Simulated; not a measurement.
All-electron atom: Ni4+ in [Ar] 3d6 (the NIST ground configuration).

Method: scalar-relativistic Kohn-Sham, SCAN, spin-polarised, spherical densities, finite nucleus; open shells are filled with parallel spins first; meta-GGA in the generalised Kohn-Sham scheme; Fermi nuclear charge, rms radius 3.7757 fm; computed with a radial shooting solver on a logarithmic mesh with Libxc functionals.

Energy parts (eV):
| part | energy |
|---|---|
| total | -41271.076 |
| kinetic | 41850.526 |
| electron-nucleus | -97547.517 |
| Hartree | 16114.393 |
| exchange-correlation | -1688.478 |

Orbitals (lengths in bohr, moments of r in powers of bohr):
1s up: occ. 1; eigenvalue (eV) -8302.634; <r^4> 0.00003996; <r> 0.05410
1s down: occ. 1; eigenvalue (eV) -8302.628; <r^4> 0.00003996; <r> 0.05410
2s up: occ. 1; eigenvalue (eV) -1058.678; <r^4> 0.008723; <r> 0.2447
2s down: occ. 1; eigenvalue (eV) -1054.949; <r^4> 0.008624; <r> 0.2441
2p up: occ. 3; eigenvalue (eV) -917.7580; <r^4> 0.006598; <r> 0.2155
2p down: occ. 3; eigenvalue (eV) -914.9867; <r^4> 0.006501; <r> 0.2149
3s up: occ. 1; eigenvalue (eV) -179.8668; <r^4> 0.5818; <r> 0.7259
3s down: occ. 1; eigenvalue (eV) -173.0121; <r^4> 0.6006; <r> 0.7307
3p up: occ. 3; eigenvalue (eV) -138.0358; <r^4> 0.7467; <r> 0.7541
3p down: occ. 3; eigenvalue (eV) -131.2202; <r^4> 0.7834; <r> 0.7614
3d up: occ. 5; eigenvalue (eV) -71.2274; <r^4> 1.516; <r> 0.8281
3d down: occ. 1; eigenvalue (eV) -64.3950; <r^4> 1.802; <r> 0.8550

The highest occupied level is 3d down at -64.395 eV. The density falls to 0.001 e/bohr^3 at r = 2.43 bohr. The electron density at the nucleus is 1.976e+04 e/bohr^3 (large components only). The spin density at the nucleus is -1.362 e/bohr^3 (1s -0.037, 2s -4.291, 3s 2.965). Summed over all electrons, <r^2> = 10.89 bohr^2, which gives a Langevin (diamagnetic) susceptibility term of -8.63 x 10^-6 cm^3/mol. For comparison, the ionisation energy in NIST's Atomic Spectra Database is 76.1 eV (semi-empirical). In exact Kohn-Sham theory the highest level is minus the ionisation energy, but local and semilocal functionals leave it too shallow, through self-interaction and a potential that decays too fast; potentials with the right tail come closer.

Empty levels of this run are not shown, since the potential may be unsettled where no density lies.

The run behind this needed 0.1 s (wall time) on one thread (processor not recorded).
